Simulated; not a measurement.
Reactions of C$_{2}$H$_{6}$F$_{2}$Si, SMILES `C[Si](C)(F)F`.

Computed with an electronic-structure code on PBE0-D4/def2-TZVP structures; ΔE is electronic, products minus reactants. CCSD(T)/CBS adds triple-zeta CCSD(T) − MP2 to the extrapolated MP2 energy (def2 sets, frozen cores). This one scheme is used for every species. def2 core potentials past Kr. For Br, I, Se outer-core shells are correlated without core-valence functions, which leaves a few kJ/mol of doubt a bond. Scalar relativity is left out up to krypton. One conformer a species, not always the lowest.

**Question.** Order these by ΔE at CCSD(T)/CBS, lowest first. (An estimate is asked.)
A. `C[Si](C)(F)F` + HBr → `C[Si](C)(F)Br` + H–F
B. `C[Si](C)(F)F` + `N[Si]S` → `CS[Si]N` + `C[SiH](F)F`
C. `C[Si](C)(F)F` + H₂Se → `C[Si](C)(F)[SeH]` + H–F
D. `C[Si](C)(F)F` + `BF` → `C[Si](C)(F)BF` + H–F
E. `C[Si](C)(F)F` → F₂ + `C[Si]C`
F. `C[Si](C)(F)F` + H₂ → `C[SiH](F)F` + CH₄
G. `C[Si](C)(F)F` + HCl → `C[Si](F)(F)Cl` + CH₄
H. `C[Si](C)(F)F` + HI → `C[Si](F)(F)I` + CH₄

**Answer.** G (-24.1 kcal/mol), H (-19.3 kcal/mol), F (-3.0 kcal/mol), A (+11.7 kcal/mol), B (+16.4 kcal/mol), C (+21.9 kcal/mol), D (+47.3 kcal/mol), E (+260.5 kcal/mol).

Largest T1 diagnostic: 0.014, for `N[Si]S`.

Wall-clock times of runs on species here: PBE0-D4/def2-TZVP relaxation (19 runs), 0.15 to 43 s each. They ran on 2 to 4 threads of various AMD EPYC, Arm Neoverse and Intel Xeon processors (where recorded), plus one NVIDIA H100 GPU for 3 of the runs. Some shared hosts and GPUs; development build.
